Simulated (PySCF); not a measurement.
A side-by-side comparison of computed properties.

First species: C8H6OS.
SMILES: `c1cc(sc1)-c1occc1`

Second species: C5H11N2PSi.
InChI=1S/C5H11N2PSi/c6-3-4-1-2-5(4)7-9-8/h4-5,7H,1-2,8-9H2/t4-,5-/m0/s1

Levels: PBE0/pcSseg-1 for dipole moment, HOMO energy, LUMO energy and HOMO–LUMO gap; GFN2-xTB for rotational constant A and rotational constant C. Geometries: GFN2-xTB. Each structure is a single optimised conformer of the isolated species, non-relativistic unless stated. Electronic properties by PySCF.

Dipoles, sizes and rotational constants follow the conformer. The torsions of the flexible species, by atom-mapped SMILES:
- `[cH:1]1[cH:2][o:3][c:4](-[c:5]2[cH:6][cH:7][cH:8][s:9]2)[cH:10]1`: O3–C4–C5–C6 0°
- `[N:1]#[C:2][C@@H:3]1[CH2:4][CH2:5][C@@H:6]1[NH:7][SiH2:8][PH2:9]`: C5–C6–N7–Si8 112°, C6–N7–Si8–P9 17°, H–P9–Si8–N7 77°, H–P9–Si8–N7 170°

Task: Which has the higher HOMO–LUMO gap?

Result: The second: 7.17 eV against 4.69 eV, a difference of 2.48 eV.

Task: Which of the two has the higher LUMO energy, and by how much?

Result: The second: 0.12 eV against -1.18 eV, a difference of 1.30 eV.

Task: Which has the higher HOMO energy?

Result: The first: -5.87 eV against -7.05 eV, a difference of 1.18 eV.

Task: Which has the higher rotational constant C?

Result: The first: 0.632 GHz against 0.560 GHz, a difference of 0.072 GHz.

Task: Which of the two has the higher dipole moment, and by how much?

Result: The second: 2.93 D against 0.19 D, a difference of 2.74 D.

Task: Which has the higher rotational constant A?

Result: The first: 3.420 GHz against 1.979 GHz, a difference of 1.441 GHz.

On the first: A dipole of 0.19 D is allowed in Cs, and pure rotational transitions are dipole-allowed. The dipole matches unit charges of opposite sign 0.04 Å apart (1 e·Å = 4.8032 D).

On the second: A dipole of 2.93 D is allowed in C1, and pure rotational transitions are dipole-allowed. The dipole equals about 9.8 × 10⁻³⁰ C·m (1 D = 3.33564 × 10⁻³⁰ C·m).

Run times: of two timed runs behind this (PBE0/pcSseg-1 NMR shielding; inputs of 16 to 20 atoms), the shorter took 31 s of wall time and the longer 84 s, on one thread of Arm Neoverse N1 (where recorded). Some hosts were shared, so the times are rough.
